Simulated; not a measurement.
The program was given this input:
Input:
```yaml
crystal:
  periodic: [false, false, false]
  atoms:
    - {symbol: B, position_ang: [-1.23168269, -0.14355173, -0.44830487]}
    - {symbol: H, position_ang: [-1.75682116, -0.54712582, 0.58014082]}
    - {symbol: H, position_ang: [-1.61456931, 0.98335581, -0.71417730]}
    - {symbol: H, position_ang: [-1.47745118, -0.89102625, -1.38148987]}
    - {symbol: O, position_ang: [1.10898769, 0.14207530, 0.67742759]}
    - {symbol: C, position_ang: [0.35589228, 0.00599207, -0.27706167]}
basis:
  gaussian:
    orbitals: pcseg-1.json
hamiltonian:
  xc: r2scan
total_charge: -1
magnetization: {spin_polarized: true, initial_magnetization: 1}
```
The basis file holds pcseg-1 in the JSON format of the Basis Set Exchange.

Task: What does this run give for the total energy, <S^2>, number of basis functions?

Result: 
total energy: -139.8556 Eh
<S^2>: 0.753
number of basis functions: 57

A gas-phase anion may not be bound at this level; its values then depend on the basis.
